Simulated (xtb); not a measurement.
C3F6, triplet, at a GFN2-xTB geometry (a higher spin typed on purpose: for a closed-shell molecule this is an excited state). Base run: GFN1-xTB (xtb).

Input for xtb:
```
$ xtb mol.xyz --gfn 1 --chrg 0 --uhf 2 --json

# file mol.xyz
9

F      2.24180610    -0.01504848    -0.67225413
C      1.48256483     0.21210371     0.40084165
F      1.63666190     1.47421199     0.80383342
C      0.18045076    -0.40670960     0.49176153
F     -0.01977017    -1.37904404     1.38117812
C     -1.03302769    -0.07382793    -0.35157085
F     -2.07511199     0.30564498     0.39834754
F     -0.75958953     0.91672918    -1.19651435
F     -1.44398826    -1.12353778    -1.07527882
```

Variants of this job, named by their change:

```
change                         ΔE vs base (eV)  SCF cycles  dipole (D)
-----------------------------  ---------------  ----------  ----------
base                                      0.00           9        0.98
charge = 0; multiplicity = 1             -0.15          17        1.57
charge = 2; multiplicity = 3             40.83          29           -
charge = 0; multiplicity = 7             26.66          25        0.97
charge = 1; multiplicity = 4             18.66          14           -
charge = -1; multiplicity = 2            -7.99          21           -
charge = 1; multiplicity = 2             15.53          16           -
charge = 0; multiplicity = 5             11.91          14        0.77
```

All states are at the same geometry, so the differences are vertical. In GFN-xTB differences between charges lack an empirical shift and aren't ionisation energies, and spin states lack spin polarisation.
